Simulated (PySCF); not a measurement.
SnAt⁺: frontier orbitals

r²SCAN0 at R = 2.702 Å; Sn def2-SVP with ECP28, At def2-SVP with ECP60; scalar-relativistic core potentials (PySCF 2.14). State: ¹Σ⁺ (singlet), closed shell. Only the outer orbitals are listed, counted within each symmetry, core potentials removing the inner ones.

| orbital | occ. | ε (eV) | on Sn (%) | main shells (%) |
| --- | --- | --- | --- | --- |
| 7σ | 2 | -27.02 | 5 | 95 At s |
| 8σ | 2 | -18.96 | 82 | 82 Sn s, 14 At p |
| 9σ | 2 | -13.67 | 45 | 55 At p, 30 Sn p, 13 Sn s |
| 5π | 2 | -13.13 | 12 | 87 At p, 11 Sn p |
| 5π | 2 | -13.13 | 12 | 87 At p, 11 Sn p |
| 6π | 0 | -8.58 | 88 | 88 Sn p, 11 At p |
| 6π | 0 | -8.58 | 88 | 88 Sn p, 11 At p |
| 10σ | 0 | -6.03 | 73 | 69 Sn p, 26 At p |

**Question.** Which are the highest filled and the lowest empty level, where do they sit, and how wide is the gap?

**Answer.** Highest filled 5π at -13.13 eV (in %: 87 At p, 11 Sn p); lowest empty 6π at -8.58 eV (in %: 88 Sn p, 11 At p); the gap at r²SCAN0 is 4.55 eV.

```
bond order (Mayer)                                                                                                 : 1.71
⟨S²⟩                                                                                                               : 0.000
charge on Sn (Mulliken, basis-dependent)                                                                           : 0.88
charge on Sn (Löwdin, basis-dependent)                                                                             : 0.72
dipole moment (positive dipole points towards At; it is taken about the centre of mass and depends on that origin) : -5.38 D
```

These are scalar-relativistic numbers at best; spin–orbit coupling would shift them, the dissociation energy most.
